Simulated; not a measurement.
Values are calculated unless marked as measured or tabulated.
Ho9+, configuration [Kr] 4d10 4f9 5s2 5p1 (the NIST ground configuration).

Level of theory: Dirac Kohn-Sham, OLYP, spin-unpolarised, spherical densities, finite nucleus; open shells fill j = l - 1/2 first; Fermi nuclear charge, rms radius 5.2022 fm (a radial shooting solver on a logarithmic mesh with Libxc functionals).

Energy parts (hartree):
| part | energy |
|---|---|
| total | -12608.6024 |
| kinetic | 13872.5929 |
| electron-nucleus | -30821.1607 |
| Hartree | 4611.3483 |
| exchange-correlation | -271.3829 |

Orbitals (lengths in bohr, moments of r in powers of bohr; r(90%) holds 90 % of the orbital's charge):
1s1/2: occ. 2; eigenvalue (hartree) -2042.228; r(90%) 0.0376; <r^2> 0.0005884; <1/r> 76.03
2s1/2: occ. 2; eigenvalue (hartree) -346.2551; r(90%) 0.136; <r^2> 0.009110; <1/r> 18.25
2p1/2: occ. 2; eigenvalue (hartree) -329.8962; r(90%) 0.120; <r^2> 0.006580; <1/r> 18.23
2p3/2: occ. 4; eigenvalue (hartree) -298.4080; r(90%) 0.130; <r^2> 0.007802; <1/r> 15.89
3s1/2: occ. 2; eigenvalue (hartree) -81.64862; r(90%) 0.337; <r^2> 0.06026; <1/r> 6.676
3p1/2: occ. 2; eigenvalue (hartree) -74.48265; r(90%) 0.329; <r^2> 0.05583; <1/r> 6.593
3p3/2: occ. 4; eigenvalue (hartree) -67.89972; r(90%) 0.348; <r^2> 0.06272; <1/r> 5.996
3d3/2: occ. 4; eigenvalue (hartree) -55.61320; r(90%) 0.320; <r^2> 0.04952; <1/r> 5.881
3d5/2: occ. 6; eigenvalue (hartree) -54.17226; r(90%) 0.325; <r^2> 0.05143; <1/r> 5.734
4s1/2: occ. 2; eigenvalue (hartree) -20.51017; r(90%) 0.743; <r^2> 0.3022; <1/r> 2.799
4p1/2: occ. 2; eigenvalue (hartree) -17.65728; r(90%) 0.766; <r^2> 0.3154; <1/r> 2.693
4p3/2: occ. 4; eigenvalue (hartree) -16.16818; r(90%) 0.809; <r^2> 0.3523; <1/r> 2.489
4d3/2: occ. 4; eigenvalue (hartree) -11.45860; r(90%) 0.874; <r^2> 0.3934; <1/r> 2.278
4d5/2: occ. 6; eigenvalue (hartree) -11.18474; r(90%) 0.889; <r^2> 0.4072; <1/r> 2.229
4f5/2: occ. 6; eigenvalue (hartree) -5.44893; r(90%) 1.12; <r^2> 0.5818; <1/r> 1.801
4f7/2: occ. 3; eigenvalue (hartree) -5.40443; r(90%) 1.14; <r^2> 0.5924; <1/r> 1.784
5s1/2: occ. 2; eigenvalue (hartree) -6.67401; r(90%) 1.62; <r^2> 1.472; <1/r> 1.177
5p1/2: occ. 1; eigenvalue (hartree) -5.75658; r(90%) 1.75; <r^2> 1.689; <1/r> 1.090
5p3/2: occ. 0; eigenvalue (hartree) -5.46622; r(90%) 1.83; <r^2> 1.858; <1/r> 1.028
5d3/2: occ. 0; eigenvalue (hartree) -4.08714; r(90%) 2.18; <r^2> 2.572; <1/r> 0.8631
5d5/2: occ. 0; eigenvalue (hartree) -4.04204; r(90%) 2.21; <r^2> 2.637; <1/r> 0.8508
5f5/2: occ. 0; eigenvalue (hartree) -2.65903; r(90%) 2.94; <r^2> 4.726; <1/r> 0.6402
5f7/2: occ. 0; eigenvalue (hartree) -2.65193; r(90%) 2.95; <r^2> 4.757; <1/r> 0.6386
6s1/2: occ. 0; eigenvalue (hartree) -3.35901; r(90%) 2.99; <r^2> 5.230; <1/r> 0.6119
6p1/2: occ. 0; eigenvalue (hartree) -3.00996; r(90%) 3.18; <r^2> 5.914; <1/r> 0.5790
6p3/2: occ. 0; eigenvalue (hartree) -2.90940; r(90%) 3.28; <r^2> 6.266; <1/r> 0.5616

The highest occupied level is 4f7/2 at -147.06 eV. The configuration is held as typed, so some empty levels lie below it. The electron density at the nucleus is 8.057e+05 e/bohr^3.

Timing: the run behind this took 0.16 s on one thread (processor not recorded).
